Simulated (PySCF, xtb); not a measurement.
Si(CCH)2(Cl)(F) (C4H2ClFSi), SMILES C#C[Si](F)(Cl)C#C.

Harmonic wavenumbers (cm⁻¹) from GFN2-xTB in xtb at its own minimum, in rising order: 75, 92, 106, 159, 182, 261, 282, 306, 313, 463, 652, 680, 683, 686, 692, 748, 820, 2215, 2217, 3362, 3363.

### Question
What does PBE-D3(BJ)/def2-SVP (PySCF) give at its own minimum? (The exact figures need the calculation; the answer reports its results.)

### Answer
86, 108, 117, 173, 228, 295, 332, 366, 380, 499, 657, 705, 708, 712, 714, 717, 896, 2096, 2098, 3389, 3389. Paired by order, the mean absolute difference is 40 cm⁻¹ and the zero-point energies are 26.2 and 26.7 kcal/mol.
